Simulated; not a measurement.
C₅H₄FN, SMILES `Fc1cccnc1`. The species carries charge 0 and has multiplicity 1. The geometry is a stationary point of PBE0-D4/def2-TZVP.

```xyz
11

F     2.403   -0.400    0.808
C     1.130   -0.242    0.436
C     0.810    0.660   -0.557
C    -0.528    0.776   -0.895
C    -1.459   -0.008   -0.229
N    -1.135   -0.873    0.726
C     0.144   -0.989    1.055
H     1.586    1.242   -1.038
H    -0.845    1.467   -1.667
H    -2.514    0.064   -0.475
H     0.409   -1.696    1.836
```

Question: What is the dipole moment at r2SCAN/def2-TZVPP? (An estimate is asked.)

Answer: The calculation gave: 1.98 D, with components (0.26, 1.38, -1.40) D in this frame, pointing from negative to positive charge.

Question: And with PBE, B3LYP, ωB97M-V? (An estimate is asked.)

Answer: the program gave: PBE 1.94 D, B3LYP 2.02 D, ωB97M-V 2.02 D.

Question: Give the Mulliken charges with r2SCAN, B3LYP, PBE in def2-TZVPP. (Estimate.)

Answer: the program gave:
| atom | r2SCAN | B3LYP | PBE |
| --- | --- | --- | --- |
| F1 | -0.20 | -0.20 | -0.16 |
| C2 | 0.26 | 0.26 | 0.24 |
| C3 | -0.12 | -0.15 | -0.15 |
| C4 | -0.07 | -0.10 | -0.07 |
| C5 | 0.03 | -0.03 | -0.05 |
| N6 | -0.30 | -0.23 | -0.17 |
| C7 | 0.01 | -0.06 | -0.08 |
| H8 | 0.11 | 0.14 | 0.12 |
| H9 | 0.10 | 0.13 | 0.11 |
| H10 | 0.09 | 0.12 | 0.10 |
| H11 | 0.09 | 0.13 | 0.10 |

B3LYP here is the variant with VWN-RPA as its local correlation; programs differ in this.

Wall-clock times of runs on this molecule (11 atoms): PBE0-D4/def2-TZVPP single point, 2.8 s; B97M-V/def2-TZVPP single point, 7.5 s; wB97M-V/def2-TZVPP single point, 11 s; PBE0-D4/def2-TZVP relaxation, 22 s; PBE0-D4/def2-TZVP vibrational analysis, 2.9 min. They ran on 4 threads of AMD EPYC 7B13. The hosts were shared with other jobs. The program was a development build.
